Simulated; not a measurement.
PBE against PBE0 for H6O3Si3, multiplicity 1. Each level is taken at its own relaxed geometries (where no basis is named, def2-TZVP; DFT functionals carry a dispersion term only where D3 is named).

The structure compared is the lowest at PBE0 among those that both levels reach and that pass the checks made (modes over 15 cm⁻¹, clear bonding, no singlet with degenerate open orbitals and, where defined, T1 under 0.022 for singlets or 0.03 for open shells and <S²> within 0.1 of the pure value). Its geometry at PBE0:

```xyz
12

Si     1.8768     0.0750    -0.3544
O     -1.4206     0.0340    -1.2744
O     -1.1716    -0.2165     1.0725
Si    -2.2551     0.5706     0.0708
Si    -0.3247    -0.7666    -0.2792
O      2.7558    -0.4641     0.9377
H      1.7998     1.5641    -0.3919
H      2.5930    -0.4073    -1.5608
H     -3.6371     0.0461     0.1615
H     -2.2423     2.0431     0.2280
H     -0.4161    -2.2451    -0.4236
H      2.4423    -0.2333     1.8135
```
Charge 0, spin multiplicity 1.

```csv
quantity,PBE,PBE0,PBE − PBE0
O[Si]1(O)O[Si@@H]1[SiH3] (C1) above O[SiH2][SiH]1O[SiH2]O1 (C1) (kcal/mol),27.8,31.4,-3.7
O[SiH2][Si@@]1(O)O[SiH2]1 (C1) above O[SiH2][SiH]1O[SiH2]O1 (C1) (kcal/mol),36.9,41.1,-4.3
O=[Si](O[SiH3])[SiH2]O (C1) above O[SiH2][SiH]1O[SiH2]O1 (C1) (kcal/mol),26.4,31.7,-5.3
O[SiH](O)[SiH2]O[SiH] (C1) above O[SiH2][SiH]1O[SiH2]O1 (C1) (kcal/mol),39.5,42.5,-3.0
mean O–H bond (Å),0.970,0.958,+0.012
mean O–Si bond (Å),1.694,1.673,+0.020
mean Si–H bond (Å),1.496,1.485,+0.010
mean Si–Si bond (Å),2.369,2.358,+0.011
highest mode (cm⁻¹),3756,3919,-163
harmonic zero-point energy (kcal/mol),40.95,42.56,-1.61
```

Energy differences are electronic, without zero-point terms. The ab initio and DFT runs are restricted. Only some starts were tried; other isomers or loose complexes may lie lower. Modes are matched by rank, not by symmetry. 

PBE0 is itself an approximate functional, so these are differences between two approximations. Differences are taken before rounding.
Bonds are judged by distance (1.2 times the sum of covalent radii, 1.32 for bridging hydrogen, 1.5 where pieces are held stiffly; atoms across a flat four-ring of two O, N, S or halogen bridges, and doubly bridged s-block atoms, are not joined).
